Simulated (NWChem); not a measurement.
```tsv
	SMILES	formula	geometry optimised at
A	C(S(=O)(O)=O)(F)(F)F	CHF3O3S	PBE0/def2-SVP
B	[AlH]([OH])[OH]	AlH3O2	PBE0/def2-SVP
C	[OH][W]([F])([F])([F])([F])[F]	WHOF5	PBE-D3(BJ)/def2-SVP
D	FC(F)[Si@H](O)Cl	CH3ClF2OSi	PBE-D3(BJ)/def2-SVP
```

### Question
Rank by vertical ionisation energy (ΔSCF), lowest first, as NWChem gives it at PBE0/def2-SVP; def2 core potentials past Kr. Flexible species stand in one conformer each, which need not be the lowest.

### Answer
D (10.92 eV), B (11.21 eV), A (12.18 eV), C (13.65 eV)
